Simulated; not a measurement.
One change: `BrB1CN1` becomes `CB1CN1`.

PBE0-D4/def2-TZVP geometries, multiplicity 1.

Scalar relativity is left out up to krypton.

| property | `BrB1CN1` |
| --- | --- |
| size of the dipole moment (PBE/def2-TZVPP) / D | 1.83 |
| zero-point energy (PBE0-D4/def2-TZVP) / kJ/mol | 121.8 |
| LUMO energy (PBE0/def2-TZVPP) / eV | 0.23 |
| HOMO–LUMO gap (B3LYP/def2-TZVPP) / eV | 7.60 |
| HOMO–LUMO gap (ωB97M-V/def2-TZVPP) / eV | 12.20 |
| HOMO energy (B3LYP/def2-TZVPP) / eV | -7.56 |

Q: What does the change do to each property? (An estimate is asked.)

A: Computed: 
```tsv
property	`CB1CN1`	shift
size of the dipole moment (PBE/def2-TZVPP) / D	0.84	-0.99
zero-point energy (PBE0-D4/def2-TZVP) / kJ/mol	215.8	94.0
LUMO energy (PBE0/def2-TZVPP) / eV	0.95	0.72
HOMO–LUMO gap (B3LYP/def2-TZVPP) / eV	7.89	0.29
HOMO–LUMO gap (ωB97M-V/def2-TZVPP) / eV	11.92	-0.28
HOMO energy (B3LYP/def2-TZVPP) / eV	-7.17	0.39
```

With PBE0 the HOMO rises by 0.41 eV and the LUMO rises by 0.72 eV, so the gap widens by about 0.31 eV. PBE moves the HOMO by 0.40 eV and ωB97M-V by 0.33 eV. The zero-point energy changes by 94.0 kJ/mol with +9 modes. Dipoles are sizes alone; their direction can turn.

B3LYP here is the variant with VWN-RPA as its local correlation; programs differ in this.

Spin–orbit coupling is left out; it splits and shifts lone-pair levels of the heavy atoms by tenths of an eV.

Positive LUMOs are unbound, so they and the gaps depend on the basis.

Wall-clock times of runs on species here (7 to 10 atoms): PBE0-D4/def2-TZVPP single point (2 runs), 2.7 to 2.8 s each; B97M-V/def2-TZVPP single point (2 runs), 11 s each; wB97M-V/def2-TZVPP single point (2 runs), 11 to 12 s each; PBE0-D4/def2-TZVP relaxation (2 runs), 21 to 22 s each; PBE0-D4/def2-TZVP vibrational analysis (2 runs), 1.7 to 2 min each. They ran on 2 threads of Arm Neoverse V1 or Arm Neoverse V2. The hosts were shared, and the program was a development build.
